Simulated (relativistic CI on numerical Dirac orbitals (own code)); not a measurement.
## Sensitivity of the levels of Mc XXXIX to α and to the nuclear radius

These numbers are calculated, not measured: Dirac-Coulomb-Breit CI, KLI orbitals optimised for each configuration, derivatives by finite differences, unscaled Slater integrals, QED left out (own radial code, finite nucleus).

Configuration list (outside the closed core [Kr] 4d10 4f14): 5s²5p⁶5d⁹, 5s²5p⁶5d⁸5f, 5s²5p⁵5d¹⁰, 5s²5p⁶5d⁸6s, 5s²5p⁵5d⁹5f, 5s5p⁶5d¹⁰, 5s²5p⁶5d⁷5f6s, 5s²5p⁶5d⁷6s². Levels of other configurations are missing.

With x = (α/α₀)² − 1 an excitation energy changes as ω = ω₀ + qx; K = 2q/ω₀ is the relative enhancement. Terms are leading LS components, so labels can repeat. The field-shift factor is F = δν/δ⟨r²⟩ for the transition from the lowest level.

Lowest level 5s²5p⁶5d⁹ ²D5/2.

| Level | ω₀ (cm⁻¹) | q (cm⁻¹) | F (GHz/fm²) |
| --- | --- | --- | --- |
| 5s²5p⁶5d⁹ ²D3/2 | 357579 | 364000 | 174 |
| 5s²5p⁶5d⁸5f ⁴D°5/2 | 1713938 | -10250 | 388 |
| 5s²5p⁶5d⁸5f ⁴P°3/2 | 1718595 | 28630 | 403 |
| 5s²5p⁶5d⁸5f ⁴F°7/2 | 1728502 | -5058 | 394 |
| 5s²5p⁶5d⁸5f ²I°13/2 | 1746318 | -11890 | 390 |
| 5s²5p⁶5d⁸5f ⁴G°9/2 | 1751142 | -8504 | 398 |
| 5s²5p⁶5d⁸5f ²F°5/2 | 1752364 | -5083 | 399 |
| 5s²5p⁶5d⁸5f ⁴H°11/2 | 1761285 | -8858 | 396 |
| 5s²5p⁶5d⁸5f ²G°7/2 | 1775940 | -7506 | 401 |
| 5s²5p⁶5d⁸5f ²D°3/2 | 1777660 | -5734 | 411 |
| 5s²5p⁶5d⁸5f ²H°9/2 | 1792607 | -10550 | 407 |
| 5s²5p⁵5d¹⁰ ²P°3/2 | 1794093 | 284600 | 513 |
| 5s²5p⁶5d⁸5f ²P°1/2 | 1796963 | -12410 | 411 |

At this charge energies of transitions that change n are usually good to better than 1 %, and those within a shell (Δn = 0) to a few per cent.

(1) Which transition from the lowest level has the largest |K|?

Answers

(1) 5s²5p⁶5d⁹ ²D3/2 at 357579 cm⁻¹, K = 2.04.
